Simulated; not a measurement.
`BC(=O)N=C` + `C[SiH2]N` → `BN[SiH2]C` + `C=NC=O`  (ligand exchange at a B–C bond)

Gas-phase electronic energies from the program, PBE0-D4/def2-TZVP geometries. CBS: MP2 limit from def2 TZ/QZ plus the TZ coupled-cluster correction, frozen cores. This one scheme is used for every species. DFT in def2-TZVPP. B3LYP here is the variant with VWN-RPA as its local correlation; programs differ in this. Each species was taken in one conformer, which may not be the lowest. Close contacts that the SMILES don't draw, and that count in the energies: O···B 1.66 Å in `BC(=O)N=C`.

`BC(=O)N=C`:

Z-matrix (Å, degrees):
```
B
O 1 1.657
C 1 1.534 2 46.3
H 1 1.196 2 113.2 3 -106.3
H 1 1.194 2 113.3 3 107.5
N 3 1.307 1 158.9 2 164.6
C 6 1.255 3 136.0 1 101.3
H 7 1.091 6 122.5 3 3.6
H 7 1.088 6 119.1 3 -176.4
```

`C[SiH2]N`:

Cartesian coordinates in Å:
```
C 1.310 -0.128 0.474
Si -0.188 -0.157 -0.647
N -1.674 0.361 0.048
H 2.198 -0.474 -0.063
H 1.166 -0.777 1.342
H 1.510 0.883 0.839
H -0.394 -1.554 -1.119
H 0.079 0.733 -1.810
H -2.165 -0.222 0.705
H -1.844 1.336 0.231
```

`BN[SiH2]C`:

Cartesian coordinates in Å:
```
B -0.937 -1.032 1.706
N -0.943 -0.046 0.716
Si -0.168 -0.128 -0.850
C 1.341 0.963 -0.933
H -1.498 -0.834 2.747
H -0.365 -2.064 1.494
H -1.437 0.809 0.933
H -1.148 0.315 -1.881
H 0.188 -1.550 -1.076
H 1.797 0.911 -1.925
H 1.084 2.006 -0.735
H 2.085 0.650 -0.197
```

`C=NC=O`:

```xyz
7

C    -0.152   -1.127    0.174
N     0.575   -0.226   -0.319
C     0.235    1.118   -0.222
O     0.200    1.742    0.801
H    -1.110   -0.921    0.660
H     0.175   -2.165    0.120
H     0.078    1.580   -1.214
```

(1) Is it downhill or uphill in electronic energy at CCSD(T)/CBS, and by how much? (An estimate is asked.)

(2) What do these levels give: B97M-V, CAM-B3LYP-D4, BLYP, PBE0, B3LYP, MP2/CBS(def2)? (Estimate.)

(3) What do rigid-rotor, harmonic-oscillator terms from PBE0-D4/def2-TZVP frequencies (298.15 K, 1 bar) make of the CCSD(T)/CBS value? (Estimate.)

Largest T1 diagnostic among the species: 0.018.

## Answers

(1) The program gave: Downhill: ΔE = -34.8 kcal/mol.

(2) The program gave: B97M-V -31.1, CAM-B3LYP-D4 -34.1, BLYP -31.5, PBE0 -30.4, B3LYP -33.2, MP2/CBS(def2) -34.2 kcal/mol.

(3) The calculation gave: ΔZPE = +1.0 kcal/mol, ΔH = -34.0 kcal/mol, ΔS = 4 J/(mol·K), ΔG = -34.3 kcal/mol. Modes under 50 cm⁻¹ make the entropy rough.

Leaving LDA and LC-ωPBE aside and taking each functional with its dispersion term where it has one, the values, not all of them listed here, spread over 8.9 kcal/mol, from BHLYP-D4 to PBE-D4. LDA lies +3.0 kcal/mol from PBE without D4. In def2-TZVPP, CCSD(T) changes the Hartree–Fock value by +7.2 kcal/mol (the triples alone add +1.2 kcal/mol) and MP2 changes it by +7.8 kcal/mol.

Wall times of runs on species here (7 to 12 atoms): PBE-D4/def2-TZVPP single point (4 runs), 2.4 to 4.6 s each; LC-wPBE/def2-TZVPP single point (3 runs), 2.6 to 4.2 s each; CAM-B3LYP-D4/def2-TZVPP single point (4 runs), 3 to 5.5 s each; B3LYP-D4/def2-TZVPP single point (4 runs), 3.8 to 7.5 s each; PBE0-D4/def2-TZVP relaxation (4 runs), 20 to 45 s each; PBE0-D4/def2-TZVP vibrational analysis (4 runs), 96 s to 3.8 min each. They ran on 2 threads of Arm Neoverse N1 or Arm Neoverse V2 (where recorded). Some hosts were shared, so the times are rough. The program was a development build.
